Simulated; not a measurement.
Results of a calculation; reference values are marked as such.
All-electron atom: Po VII in [Xe] 4f14 5d10.

Code: a radial shooting solver on a logarithmic mesh with Libxc functionals. Model: scalar-relativistic Kohn-Sham, r2SCAN, spin-polarised, spherical densities, finite nucleus; meta-GGA in the generalised Kohn-Sham scheme; Fermi nuclear charge, rms radius 5.5628 fm.

Energy parts (eV):
| part | energy |
|---|---|
| total | -603551.51 |
| kinetic | 686570.33 |
| electron-nucleus | -1504583.64 |
| Hartree | 225382.69 |
| exchange-correlation | -10920.89 |

Orbitals (lengths in bohr, moments of r in powers of bohr; r(max) is where P^2 peaks):
orbital  occ.  eigenvalue (eV)       <r^4>    r(max)
1s          2        -93394.12   3.139e-07  0.009479
2s          2        -16945.54  0.00004481   0.05523
2p          6        -14466.50  0.00003782   0.04622
3s          2        -4178.282    0.001596    0.1557
3p          6        -3469.574    0.001804    0.1564
3d         10        -2766.213    0.001389    0.1277
4s          2        -1032.807     0.03422    0.3495
4p          6        -799.6585     0.04610    0.3694
4d         10        -534.9108     0.06110    0.3747
4f         14        -244.8438     0.09120    0.3354
5s          2        -244.2030      0.7701    0.7541
5p          6        -177.7495       1.299    0.8390
5d         10        -101.8696       3.239    0.9885
6s          0         -76.6111       17.26     1.663
6p          0         -59.4522       32.97     1.954

The highest occupied level is 5d at -101.87 eV. The electron density at the nucleus is 3.486e+06 e/bohr^3 (large components only). Summed over all electrons, <r^2> = 28.64 bohr^2, which gives a Langevin (diamagnetic) susceptibility term of -22.7 x 10^-6 cm^3/mol. For comparison, the ionisation energy in NIST's Atomic Spectra Database is 108 eV (theoretical). In exact Kohn-Sham theory the highest level is minus the ionisation energy, but local and semilocal functionals leave it too shallow, through self-interaction and a potential that decays too fast; potentials with the right tail come closer.

Beside tabulated values, note that scalar-relativistic runs lack spin-orbit coupling.

Timing: the calculation behind this took 0.26 s of wall time on one thread (processor not recorded).
